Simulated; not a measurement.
The numbers below are computed, except where a source is named.
The rhodium ion Rh3+, configuration [Ar] 3d10 4s1.75 4p6 4d6 5d0.25 (fractional occupations, a model configuration).

Level of theory: scalar-relativistic Kohn-Sham, PBE, spin-polarised, spherical densities, point nucleus; open shells are filled with parallel spins first (spin-orbit coupling, left out, can overturn this in heavy ions) (a radial shooting solver on a logarithmic mesh with Libxc functionals).

Energy parts (hartree):
| part | energy |
|---|---|
| total | -4781.09930 |
| kinetic | 4951.77033 |
| electron-nucleus | -11480.86430 |
| Hartree | 1885.36714 |
| exchange-correlation | -137.37248 |

Orbitals (lengths in bohr, moments of r in powers of bohr; r(max) is where P^2 peaks):
[
 {"orbital": "1s up", "occ.": "1", "eigenvalue (hartree)": "-848.1409", "r(max)": "0.02117"},
 {"orbital": "1s down", "occ.": "1", "eigenvalue (hartree)": "-848.1387", "r(max)": "0.02117"},
 {"orbital": "2s up", "occ.": "1", "eigenvalue (hartree)": "-124.2327", "r(max)": "0.1198"},
 {"orbital": "2s down", "occ.": "1", "eigenvalue (hartree)": "-124.2040", "r(max)": "0.1198"},
 {"orbital": "2p up", "occ.": "3", "eigenvalue (hartree)": "-111.4866", "r(max)": "0.09576"},
 {"orbital": "2p down", "occ.": "3", "eigenvalue (hartree)": "-111.4644", "r(max)": "0.09576"},
 {"orbital": "3s up", "occ.": "1", "eigenvalue (hartree)": "-23.40666", "r(max)": "0.3514"},
 {"orbital": "3s down", "occ.": "1", "eigenvalue (hartree)": "-23.39048", "r(max)": "0.3515"},
 {"orbital": "3p up", "occ.": "3", "eigenvalue (hartree)": "-19.21830", "r(max)": "0.3446"},
 {"orbital": "3p down", "occ.": "3", "eigenvalue (hartree)": "-19.20000", "r(max)": "0.3447"},
 {"orbital": "3d up", "occ.": "5", "eigenvalue (hartree)": "-12.52599", "r(max)": "0.2913"},
 {"orbital": "3d down", "occ.": "5", "eigenvalue (hartree)": "-12.49869", "r(max)": "0.2915"},
 {"orbital": "4s up", "occ.": "1", "eigenvalue (hartree)": "-4.50542", "r(max)": "0.8798"},
 {"orbital": "4s down", "occ.": "0.75", "eigenvalue (hartree)": "-4.37468", "r(max)": "0.8769"},
 {"orbital": "4p up", "occ.": "3", "eigenvalue (hartree)": "-3.30975", "r(max)": "0.9398"},
 {"orbital": "4p down", "occ.": "3", "eigenvalue (hartree)": "-3.17455", "r(max)": "0.9366"},
 {"orbital": "4d up", "occ.": "5", "eigenvalue (hartree)": "-1.58327", "r(max)": "1.103"},
 {"orbital": "4d down", "occ.": "1", "eigenvalue (hartree)": "-1.45192", "r(max)": "1.101"},
 {"orbital": "5d up", "occ.": "0.25", "eigenvalue (hartree)": "-0.54345", "r(max)": "3.539"}
]

The highest occupied level is 5d up at -14.788 eV. Summed over all electrons, <r^2> = 29.80 bohr^2, which gives a Langevin (diamagnetic) susceptibility term of -23.6 x 10^-6 cm^3/mol. The density falls to 0.001 e/bohr^3 at r = 3.39 bohr.

Timing: the run behind this needed 0.27 s (wall time) on one thread (processor not recorded).
